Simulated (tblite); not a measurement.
Species: C₅H₆N₂OS.
Geometry (GFN2-xTB, Å), atoms numbered from 1 in this order:
```
atom  x, y, z in Å
C1    -2.5323    0.6991   -0.3813
C2    -1.9231   -0.6479   -0.2359
S3    -2.7928   -2.0233   -0.1387
C4    -0.4837   -0.6913   -0.1849
N5     0.3229    0.3377   -0.2584
C6     1.5552   -0.2233   -0.1634
C7     2.8121    0.5495   -0.1970
N8     1.5010   -1.5260   -0.0396
O9     0.1903   -1.8415   -0.0524
H10   -3.6153    0.6235   -0.4147
H11   -2.1629    1.1739   -1.2900
H12   -2.2281    1.3340    0.4507
H13    2.8019    1.2965    0.5938
H14    2.8962    1.0698   -1.1491
H15    3.6542   -0.1227   -0.0666
```

Level: GFN2-xTB in tblite, geometry and Hessian alike; calculated harmonic values, unscaled, isolated species. The method is semi-empirical: single wavenumbers can be off by several per cent or more. One conformer, not necessarily the lowest.

Harmonic wavenumbers (cm⁻¹): 35.4, 68.5, 81.0, 123.3, 137.8, 263.3, 287.8, 303.7, 441.0, 462.8, 561.6, 663.8, 707.3, 719.7, 892.0, 979.6, 991.0, 1014.7, 1029.0, 1045.6, 1074.1, 1136.8, 1245.4, 1271.4, 1339.5, 1377.0, 1383.4, 1429.0, 1442.9, 1444.2, 1446.9, 1503.2, 1542.8, 2998.4, 3017.1, 3024.2, 3035.4, 3059.8, 3070.6.

A = 3582, B = 868.2, C = 704.9 MHz; mass 142.020 u (most abundant isotopes); point group Cs, symmetry number 1.

**Question.** Zero-point energy?

**Answer.** ½Σν̃ = 23326 cm⁻¹ = 279.04 kJ/mol.

**Question.** Entropy at 298.15 K, 1 bar (ideal gas, RRHO, classical rotation)?

**Answer.** Translation 170.66, rotation 122.90, vibration 116.85: S = 410.4 J/(mol K).

**Question.** And Cp and H(298.15 K) − H(0)?

**Answer.** Cp = 139.07 J/(mol K), of which vibrations give 105.81 (their classical limit is 39 R = 324.3); H(298.15 K) − H(0) = 27.05 kJ/mol without the zero-point energy, 17.14 from vibrations.

**Question.** What must be added to the electronic energy to get the Gibbs energy at 298.15 K and 1 bar?

**Answer.** ZPE + [H(298.15 K) − H(0)] − T·S = 279.04 + 27.05 − 122.37 = 183.72 kJ/mol.

**Question.** Blend soft modes into free rotors: weight 1/[1 + (100 cm⁻¹/ν̃)⁴] for the oscillator and the rest for a rotor with moment μB/(μ + B), μ = h/(8π²ν), B = 10⁻⁴⁴ kg m². What vibrational entropy results?

**Answer.** 103.84 J/(mol K) in place of 116.85, which changes −T·S at 298.15 K by +3.88 kJ/mol.

Hindered rotation and anharmonicity are outside this model. Other conformers, if any are populated, would add a mixing term that is left out.
